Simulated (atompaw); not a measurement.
**Building the PAW (atompaw) potential for La (Z = 57) (PBE, scalar-relativistic).**

The input file (atompaw 4.2.0.5):

```
La 57
GGA-PBE scalarrelativistic loggrid 2001 logderivrange -6 5 276
6 6 5 4 0 0
6 0 0
6 1 0
5 2 1
4 3 0
0 0 0
c
c
c
c
v
v
c
c
c
v
v
c
c
v
v
3
3.00 2.80 2.15 2.50
n
n
y
0.55
n
y
0.35
n
custom rrkj vanderbiltortho besselshape
4 1 troulliermartins
2.10
2.30
2.45
2.70
3.00
3.00
1.90
1.90
PWSCFOUT
UPFDX 0.0125d0 UPFXMIN -7.d0 UPFZMESH 57.d0
END
```

Command:

```bash
atompaw < La.input > La.log
```

Resulting log (summary file):

```
[... start of the log left out ...]
         rc =    3.0002549468383508
        irc =         1512
   rc_shape =    2.8054152398235082
    rc_vloc =    2.1590782274953013
    rc_core =    2.5027832826301206
   Vloc: Norm-conserving Troullier-Martins with l= 4;e=   1.0000E+00
   Projector type: RRKJ pseudization + Vanderbilt ortho.
   Bessel compensation charge shape zeroed at   2.8054E+00

 Number of basis functions     8
 No.   n  nodes  l      Energy         Cp coeff         Occ
  1    5    4    0   -0.3786814E+01  0.5463352E+01  0.2000000E+01
  2    6    5    0   -0.9937381E+00  0.1987281E+02  0.0000000E+00
  3    5    3    1   -0.2566409E+01 -0.3780388E+01  0.6000000E+01
  4    6    4    1   -0.7309099E+00 -0.6199238E+01  0.0000000E+00
  5    5    2    2   -0.1080262E+01 -0.6531104E+01  0.1000000E+01
  6  999    3    2    0.5500000E+00 -0.2455866E+00  0.0000000E+00
  7    4    0    3   -0.1247125E+01 -0.5550324E+00  0.0000000E+00
  8  999    1    3    0.3500000E+00  0.4808076E+02  0.0000000E+00

 Eigenvalues of overlap operator (in the basis of projectors):
    1       -4.66512566E-02
    2       -2.96800019E-03
    3        9.03997180E-02
    4        3.56560862E+00
    5        1.17025349E+01
    6        2.22248448E+01
    7        3.12601069E+01
    8        1.39085166E+03

The overlap operator has at least one negative eigenvalue!
It might be not positive definite...
Program is stopping.
This probably means that your projectors are too similar
or that your PAW basis is incomplete.
Advice: try to change your input parameters (f.i. : reference energies).
```

The run stopped because the overlap operator built from these waves and projectors is not positive definite.

The run took about 15 s on one core of a shared server CPU.
